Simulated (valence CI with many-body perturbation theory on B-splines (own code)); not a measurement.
# Cf57+: calculated level list

Level of theory: configuration interaction combined with many-body perturbation theory (CI+MBPT): five valence electrons over a frozen Dirac-Fock core [Kr], a basis of 7 s, 7 p, 8 d, 6 f, 4 g, 1 h functions for each j, with the one-electron correlation potential Σ1 (screened to all orders), the two-electron term Σ2, the three-electron term Σ3, Breit, model QED; selected single and double excitations, second order for the rest, scaled by the run's own slope (own B-spline code, finite nucleus).

No measured spectrum was set against this ion. As an estimate, large intervals hold to a few tenths of a per cent, small ones and those within an open d or f shell to about a per cent. Excitations out of the core, of the other parity, are not computed and may begin above about 204 eV (a cautious bound); beyond it only levels of the ground parity were kept, without lifetimes.

Levels 1 to 37 of 37, with energies above the lowest level, (4d3/2^4 4d5/2) J=5/2. "Leading %" is the weight of the configuration and term that name the level; weights of strongly mixed levels are sums over their largest components and can fall short. In the jj column 3d3/2^4 stands for four electrons in 3d with j = 3/2.

```csv
No.,Configuration,Term,J,E (cm⁻¹),Leading %,Second component,Leading jj
1,4d⁵,²D,5/2,0,28,22 % 4d⁵ ⁴P,4d3/2^4 4d5/2 (99 %)
2,4d⁵,⁶S,5/2,577680,30,24 % 4d⁵ ⁴P,4d3/2^3 4d5/2^2 (98 %)
3,4d⁵,⁴G,7/2,630340,29,26 % 4d⁵ ²F,4d3/2^3 4d5/2^2 (100 %)
4,4d⁵,⁴D,3/2,638920,37,26 % 4d⁵ ⁴P,4d3/2^3 4d5/2^2 (99 %)
5,4d⁵,²H,11/2,641110,47,28 % 4d⁵ ⁴G,4d3/2^3 4d5/2^2 (100 %)
6,4d⁵,²G,9/2,664960,37,23 % 4d⁵ ⁴F,4d3/2^3 4d5/2^2 (99 %)
7,4d⁵,²D,5/2,683160,41,22 % 4d⁵ ²F,4d3/2^3 4d5/2^2 (99 %)
8,4d⁵,²F,7/2,701290,40,38 % 4d⁵ ²G,4d3/2^3 4d5/2^2 (99 %)
9,4d⁵,²S,1/2,704890,36,32 % 4d⁵ ⁴P,4d3/2^3 4d5/2^2 (98 %)
10,4d⁵,²D,3/2,789470,67,16 % 4d⁵ ⁴F,4d3/2^3 4d5/2^2 (98 %)
11,4d⁵,⁶S,5/2,1201300,40,25 % 4d⁵ ⁴G,4d3/2^2 4d5/2^3 (98 %)
12,4d⁵,⁴D,7/2,1244900,52,43 % 4d⁵ ⁴G,4d3/2^2 4d5/2^3 (100 %)
13,4d⁵,⁴G,11/2,1250900,51,48 % 4d⁵ ²I,4d3/2^2 4d5/2^3 (100 %)
14,4d⁵,⁴G,9/2,1257900,65,34 % 4d⁵ ²G,4d3/2^2 4d5/2^3 (99 %)
15,4d⁵,⁴D,1/2,1277700,79,19 % 4d⁵ ²S,4d3/2^2 4d5/2^3 (99 %)
16,4d⁵,²I,13/2,1278400,100,,4d3/2^2 4d5/2^3 (100 %)
17,4d⁵,⁴P,3/2,1286900,54,36 % 4d⁵ ⁴F,4d3/2^2 4d5/2^3 (99 %)
18,4d⁵,²F,5/2,1290300,42,33 % 4d⁵ ⁴D,4d3/2^2 4d5/2^3 (99 %)
19,4d⁵,²H,9/2,1318700,52,47 % 4d⁵ ⁴F,4d3/2^2 4d5/2^3 (100 %)
20,4d⁵,²G,7/2,1328400,61,36 % 4d⁵ ²F,4d3/2^2 4d5/2^3 (100 %)
21,4d⁵,²D,3/2,1335200,81,18 % 4d⁵ ⁴D,4d3/2^2 4d5/2^3 (98 %)
22,4d⁵,⁴F,5/2,1335400,66,26 % 4d⁵ ²D,4d3/2^2 4d5/2^3 (99 %)
23,4d⁵,⁴P,1/2,1365300,51,44 % 4d⁵ ²P,4d3/2^2 4d5/2^3 (96 %)
24,4d⁵,²G,7/2,1369200,49,31 % 4d⁵ ²F,4d3/2^2 4d5/2^3 (99 %)
25,4d⁵,²G,9/2,1409000,81,10 % 4d⁵ ²H,4d3/2^2 4d5/2^3 (99 %)
26,4d⁵,²P,3/2,1472900,74,23 % 4d⁵ ²D,4d3/2^2 4d5/2^3 (99 %)
27,4d⁵,²D,5/2,1496600,82,9 % 4d⁵ ²F,4d3/2^2 4d5/2^3 (98 %)
28,4d⁵,⁴P,5/2,1879500,33,25 % 4d⁵ ²F,4d3/2 4d5/2^4 (99 %)
29,4d⁵,²F,7/2,1925300,28,25 % 4d⁵ ⁴F,4d3/2 4d5/2^4 (100 %)
30,4d⁵,⁴D,3/2,1936500,33,26 % 4d⁵ ²D,4d3/2 4d5/2^4 (99 %)
31,4d⁵,²H,11/2,1936600,52,26 % 4d⁵ ²I,4d3/2 4d5/2^4 (100 %)
32,4d⁵,²G,9/2,1964200,47,20 % 4d⁵ ⁴F,4d3/2 4d5/2^4 (99 %)
33,4d⁵,²D,5/2,1984500,54,23 % 4d⁵ ²F,4d3/2 4d5/2^4 (98 %)
34,4d⁵,²G,7/2,2000100,47,37 % 4d⁵ ²F,4d3/2 4d5/2^4 (99 %)
35,4d⁵,²S,1/2,2023200,40,37 % 4d⁵ ²P,4d3/2 4d5/2^4 (98 %)
36,4d⁵,²D,3/2,2103000,73,15 % 4d⁵ ²P,4d3/2 4d5/2^4 (98 %)
37,4d⁵,²D,5/2,2596300,34,24 % 4d⁵ ²F,4d5/2^5 (99 %)
```

The ionisation energy to 4d⁴ ³P0 of the next ion comes out as 3583.1 eV (NIST: 3581 ± 6 eV (theoretical)). All 37 levels together are meant to be complete up to 1648800 cm⁻¹.

The calculation behind this took 6.2 min on one thread of Intel Xeon at 2.3 GHz. The host was shared, so the time is rough.
